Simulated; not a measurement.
`FB(F)N([SiH3])[SiH3]` + `C=N` → `C=NB(F)F` + `[SiH3]N[SiH3]` at 600 K and 1 bar (ligand exchange at a B–N bond).

Calculated with an electronic-structure code (gas phase, PBE0-D4/def2-TZVP geometries, no zero-point term in ΔE). CBS: MP2 limit from def2 TZ/QZ plus the TZ coupled-cluster correction, frozen cores. This one scheme is used for every species. One conformer a species, not always the lowest.

```
               species  CCSD(T)/CBS energy (Eh)  H − E (kJ/mol)  S (J/(mol·K))
`FB(F)N([SiH3])[SiH3]`               -861.05476           252.9          502.4
                 `C=N`                -94.52360           129.6          259.4
            `C=NB(F)F`               -318.45710           150.8          367.8
       `[SiH3]N[SiH3]`               -637.10515           230.1          420.5
```

H − E and S are ideal-gas, rigid-rotor, harmonic terms from PBE0-D4/def2-TZVP, for one conformer and one mirror image of each species. 1 Eh = 2625.50 kJ/mol, R = 8.31446 J/(mol·K).

Question: By hand: ΔE, ΔH, ΔS and ΔG.

Answer: ΔE = (-318.45710) + (-637.10515) − (-861.05476) − (-94.52360) = 0.01611 Eh = 42.3 kJ/mol. Δ(H − E) = 150.8 + 230.1 − 252.9 − 129.6 = -1.6, so ΔH = 40.7 kJ/mol. ΔS = 367.8 + 420.5 − 502.4 − 259.4 = 26.5 J/(mol·K). ΔG = 40.7 − 600 × (26.5)/1000 = 24.8 kJ/mol.

Question: By hand: the equilibrium constant, and the temperature at which ΔG would vanish if ΔH and ΔS stayed fixed.

Answer: log₁₀ K = −ΔG/(RT ln 10) = -2.2. ΔG = 0 at ΔH/ΔS = 1536 K.

TΔS isn't small against ΔH here. A doubt of 5 kJ/mol in ΔE shifts log₁₀ K by 0.4 here. Other conformers and mirror images would add mixing entropy, several J/(mol·K) or more a flexible species. Modes under 60 cm⁻¹, often nearly free rotors, make the harmonic entropy too high. These are equilibria of isolated gas molecules and say nothing of rates. Largest T1 diagnostic: 0.013 (customary marks: 0.02 for closed shells, 0.045 for open ones).

Wall times of runs on species here (5 to 12 atoms): PBE0-D4/def2-TZVP relaxation (4 runs), 8.5 to 63 s each; PBE0-D4/def2-TZVP vibrational analysis (4 runs), 11 s to 3.5 min each. They ran on 2 to 4 threads of Arm Neoverse V2 (where recorded). Some hosts were shared, and the program was a development build.
